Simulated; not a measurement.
Reactions of C3H5ClSi (`C#C[SiH2]CCl`).

Isolated molecules relaxed with PBE0-D4/def2-TZVP; ΔE leaves out vibrations. CCSD(T)/CBS is the MP2 limit (def2-TZVPP, def2-QZVPP) plus CCSD(T) − MP2 in def2-TZVPP, frozen cores. This one scheme is used for every species. DFT in def2-TZVPP. def2 core potentials past Kr. For Br, In, Te outer-core shells are correlated without core-valence functions, which leaves a few kJ/mol of doubt a bond. Scalar relativity is left out up to krypton. Each species was taken in one conformer, which may not be the lowest. Close contacts that the SMILES don't draw, and that count in the energies: In···Cl 2.94 Å in `ClC[CH2][InH2]`.

```tsv
reaction	CCSD(T)/CBS(def2) (kJ/mol)
`C#C[SiH2]CCl` + H₂Te → `ClC[SiH2][TeH]` + `C#C`	?
`C#C[SiH2]CCl` + `OC[TeH]` → `ClC[SiH2][TeH]` + `C#CCO`	-38
`C#C[SiH2]CCl` + `[SiH3][SiH]1CS1` → `[SiH3][SiH2]CCl` + `C#C[SiH]1CS1`	8
`C#C[SiH2]CCl` + `C=C(C)C(N)=O` → `NC(=O)[SiH2]CCl` + `C#CC(=C)C`	50
`C#C[SiH2]CCl` + HBr → `ClCBr` + `C#C[SiH3]`	59
`C#C[SiH2]CCl` + PH₃ → `C#C[SiH2]P` + `CCl`	?
`C#C[SiH2]CCl` → `[SiH3]C1=CC1Cl`	92
`C#C[SiH2]CCl` + `[CH3][InH2]` → `ClC[CH2][InH2]` + `C#C[SiH3]`	?
`C#C[SiH2]CCl` + `C=C=CCC` → `C#C[SiH2]CC` + `C=C=CCCl`	-6
`C#C[SiH2]CCl` + `[CH3][AlH][SiH3]` → `C#C[SiH2][AlH][SiH3]` + `CCCl`	4
```

Fill in the missing values. (An estimate is asked.)

The program gave: `C#C[SiH2]CCl` + H₂Te → `ClC[SiH2][TeH]` + `C#C`: -30.4 kJ/mol; `C#C[SiH2]CCl` + PH₃ → `C#C[SiH2]P` + `CCl`: -28.7 kJ/mol; `C#C[SiH2]CCl` + `[CH3][InH2]` → `ClC[CH2][InH2]` + `C#C[SiH3]`: +12.0 kJ/mol.

Largest T1 diagnostic: 0.015, for `C#C[SiH2][AlH][SiH3]`.

Wall-clock times of runs on species here (2 to 13 atoms): PBE0-D4/def2-TZVPP single point (27 runs), 0.25 to 16 s each on 2 to 4 threads, plus one NVIDIA H100 GPU for one of the runs; PBE0-D4/def2-TZVP vibrational analysis (20 runs), 1.5 s to 11 min each on 2 to 4 threads. They ran on various AMD EPYC, Arm Neoverse and Intel Xeon processors (where recorded). Some hosts and some GPUs were shared, so the times are rough. The program was a development build.
